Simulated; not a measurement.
Species: CH6O2Si, SMILES `OCO[SiH3]` (H–O–C–O torsion -66°, O–C–O–Si torsion -57°) (charge 0, multiplicity 1).

Give a relaxed geometry from B3LYP-D3(BJ)/def2-TZVP.

Several could match; the one computed here: the end point of this relaxation, one of several conformers (outside a Z-matrix the atoms follow the SMILES, hydrogens last).
Z-matrix (Å, degrees):
```
O
C 1 1.4069
H 2 1.0929 1 110.69
H 2 1.0931 3 110.04 1 -117.35
O 2 1.4039 3 105.37 4 -120.63
H 5 0.9649 2 108.67 3 173.25
Si 1 1.6582 2 123.20 3 60.31
H 7 1.4770 1 105.69 2 -161.35
H 7 1.4804 8 109.40 1 120.83
H 7 1.4836 8 110.62 9 120.18
```
